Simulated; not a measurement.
The numbers below are computed, except where a source is named.
All-electron atom: Po6+ in [Xe] 4f14 5d(3/2: 4, 5/2: 5) 6p(1/2: 1, 3/2: 0) (not the ground configuration). Code: a radial shooting solver on a logarithmic mesh with Libxc functionals. Model: Dirac Kohn-Sham, BLYP, spin-unpolarised, spherical densities, finite nucleus; Fermi nuclear charge, rms radius 5.5628 fm. Some entries of the table are withheld. Estimate them.

orbital,occ.,eigenvalue (hartree),r(max) (bohr),<1/r> (bohr^-1)
1s1/2,2,-3422.136,0.009479,105.1
2s1/2,2,-619.4521,0.05548,26.12
2p1/2,2,-595.8863,0.04040,26.08
2p3/2,4,-505.6001,0.04835,20.52
3s1/2,2,-152.4538,0.1562,9.569
3p1/2,2,-141.7163,0.1452,9.484
3p3/2,4,-121.4318,0.1612,8.026
3d3/2,4,-103.7694,0.1249,(1)
3d5/2,6,-99.48484,0.1293,(2)
4s1/2,2,-37.59925,0.3501,4.075
4p1/2,2,-32.89505,0.3471,(3)
4p3/2,4,-27.85951,0.3793,(4)
4d3/2,4,-20.19015,0.3695,3.270
4d5/2,6,-19.25014,0.3792,3.158
4f5/2,6,-9.27311,0.3323,2.839
5s1/2,2,(5),0.7527,1.728
4f7/2,8,-9.05289,0.3367,2.796
5p1/2,2,-7.38746,0.7847,1.613
5p3/2,4,-6.36758,0.8586,1.432
5d3/2,4,-3.96652,0.9688,1.190
5d5/2,5,-3.82746,0.9955,1.152
6p1/2,1,-2.47497,1.813,0.6686
6p3/2,0,-2.27773,1.972,0.6128

Answer. 
(1) 3d3/2 <1/r> (bohr^-1): 7.928
(2) 3d5/2 <1/r> (bohr^-1): 7.609
(3) 4p1/2 <1/r> (bohr^-1): 3.967
(4) 4p3/2 <1/r> (bohr^-1): 3.463
(5) 5s1/2 eigenvalue (hartree): -9.05734

Time and hardware: the calculation behind this needed 0.13 s on one thread (processor not recorded).
